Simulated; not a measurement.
`[OH][Ga]([OH])[CH2]F` + CH₃OH → `C[O][Ga]([OH])[OH]` + `CF`  (ligand exchange at a Ga–C bond)

Program: an electronic-structure code. Geometries: PBE0-D4/def2-TZVP. ΔE: electronic, gas phase. CCSD(T)/CBS is the MP2 limit (def2-TZVPP, def2-QZVPP) plus CCSD(T) − MP2 in def2-TZVPP, frozen cores. This one scheme is used for every species. DFT in def2-TZVPP. For Ga outer-core shells are correlated without core-valence functions, which leaves a few kJ/mol of doubt a bond. Scalar relativity is left out up to krypton. Each species was taken in one conformer, which may not be the lowest.

CCSD(T)/CBS gives -72.1 kJ/mol.

Task: Another level gave -65.7 kJ/mol. Which?
A. CCSD/def2-TZVPP
B. PBE0-D4/def2-TZVPP
C. ωB97X-V/def2-TZVPP
D. PBE-D4/def2-TZVPP

Result: B. PBE0-D4 -65.7, PBE-D4 -61.1, ωB97X-V -72.1, CCSD/def2-TZVPP -78.5 kJ/mol.

Largest T1 diagnostic among the species: 0.014.

From PBE to PBE0 (25 % exact exchange), in def2-TZVPP and without D4, ΔE moves by −4.7 kJ/mol. In def2-TZVPP, CCSD(T) changes the Hartree–Fock value by +10.8 kJ/mol (the triples alone add +0.5 kJ/mol) and MP2 changes it by +7.3 kJ/mol.

CCSD(T)/CBS has its own doubt, a few kJ/mol and more with outer-core shells, so smaller differences from it don't rank the levels.

Wall times of runs on species here (5 to 10 atoms): PBE-D4/def2-TZVPP single point (4 runs), 0.7 to 3.8 s each on 2 to 4 threads; CCSD(T)/def2-QZVPP single point (2 runs), 16 to 87 s each on 2 threads. They ran on AMD EPYC 7R13 or Arm Neoverse V2 (where recorded). Some hosts were shared, so the times are rough. The program was a development build.
